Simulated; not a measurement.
Program: an electronic-structure code. Geometries: PBE0-D4/def2-TZVP. ΔE: electronic, gas phase. CCSD(T)/CBS is the MP2 limit (def2-TZVPP, def2-QZVPP) plus CCSD(T) − MP2 in def2-TZVPP, frozen cores. Functionals use def2-TZVPP. B3LYP here is the variant with VWN-RPA as its local correlation; programs differ in this. One conformer a species, not always the lowest.

`[SiH3]N([SiH3])BCl` + `N[SiH2][CH2][AlH2]` → `N[SiH2]CBCl` + `[AlH2][N]([SiH3])[SiH3]`  (redistribution)

| level | ΔE (kJ/mol) | difference from CCSD(T)/CBS |
| --- | --- | --- |
| PBE-D4 | 4.9 | 1.5 |
| r2SCAN-D4 | 1.4 | -2.0 |
| PBE0-D4 | 4.9 | 1.5 |
| B3LYP-D4 | 2.9 | -0.5 |
| ωB97X-V | 3.5 | 0.1 |
| ωB97M-V | 4.8 | 1.4 |
| B2PLYP | 3.1 | -0.3 |
| PBE | 5.6 | 2.2 |
| r2SCAN | 1.6 | -1.8 |
| PBE0 | 5.6 | 2.2 |
| B3LYP | 3.9 | 0.5 |
| HF/def2-TZVPP | 2.1 | -1.3 |
| MP2/def2-TZVPP | 2.9 | -0.5 |
| SCS-MP2/def2-TZVPP | 2.3 | -1.1 |
| CCSD/def2-TZVPP | 2.7 | -0.7 |
| CCSD(T)/def2-TZVPP | 3.1 | -0.3 |
| HF/def2-QZVPP | 1.4 | -2.0 |
| MP2/def2-QZVPP | 2.8 | -0.6 |
| SCS-MP2/def2-QZVPP | 2.2 | -1.2 |
| HF/CBS(def2) | 1.3 | -2.1 |
| MP2/CBS(def2) | 3.2 | -0.2 |
| CCSD/CBS(def2) | 2.9 | -0.5 |
| CCSD(T)/CBS | 3.4 | 0 |

Largest T1 diagnostic among the species: 0.012.

CCSD(T)/CBS has its own doubt, a few kJ/mol and more with outer-core shells, so smaller differences from it don't rank the levels.

Wall-clock times of runs on species here (12 atoms): PBE-D4/def2-TZVPP single point (4 runs), 1.7 to 2.6 s each; B3LYP-D4/def2-TZVPP single point (4 runs), 3.1 to 6 s each; MP2/def2-QZVPP single point (4 runs), 14 to 25 s each; PBE0-D4/def2-TZVP vibrational analysis (3 runs), 86 s to 2.6 min each. They ran on 4 threads of various Arm Neoverse and Intel Xeon processors. The hosts were shared with other jobs. The program was a development build.
